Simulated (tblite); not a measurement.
Problem. What does the GFN2-xTB structure of `C/C(CF)=C(/Cl)[CH]Cl` [radical] look like in three dimensions? (Doublet state.)

Solution. 
Z-matrix in Å and degrees, rows numbered from 1:
```
C 
C   1  1.4893
C   2  1.5003  1  118.90
F   3  1.3674  2  112.63  1     1.05
C   2  1.3817  1  122.99  3  -179.97
Cl  5  1.7513  2  116.81  1   179.78
C   5  1.3781  2  131.26  1    -0.13
Cl  7  1.6985  5  125.29  2    -0.08
H   1  1.0859  2  110.22  3     0.20
H   1  1.0904  2  110.88  3   120.65
H   1  1.0904  2  110.88  3  -120.23
H   3  1.0989  2  111.20  1   120.72
H   3  1.0991  2  111.11  1  -118.53
H   7  1.0767  5  120.44  2   179.89
```

C2 (carbon bonded to 3 C) is planar (angles 123.0°, 118.9° and 118.1°, sum 360.0°, 0.00 Å off the plane of its three neighbours). The 4 C–C bonds span 1.378 Å (C5–C7, drawn single in one of several resonance forms) to 1.500 Å (C2–C3, drawn single), a spread of 0.122 Å. The 8 heavy atoms lie in one plane (0.006 Å rms). C5 (carbon bonded to 2 C and Cl) is planar (angles 131.3°, 116.8° and 111.9°, sum 360.0°, 0.00 Å off the plane of its three neighbours).

Structure optimised with GFN2-xTB, isolated species. This method treats the open shell by occupation alone, without spin polarisation.

Point group: Cs (every atom within 0.08 Å of its image). Its GFN2-xTB frequencies are all real (lowest 35 cm⁻¹). Torsions: C1–C2–C3–F4 1°, C2–C5–C7–Cl8 0°.

One conformer stands for the species.

The numbers are calculated, not measured.

Wall-clock times with 14 atoms in the input: GFN2-xTB harmonic vibrations run, 0.42 s; GFN2-xTB geometry optimisation, 1.4 s. They ran on one thread of Arm Neoverse V2. The times give a sense of scale, and aren't a controlled comparison. The hosts were shared, so the times are rough.
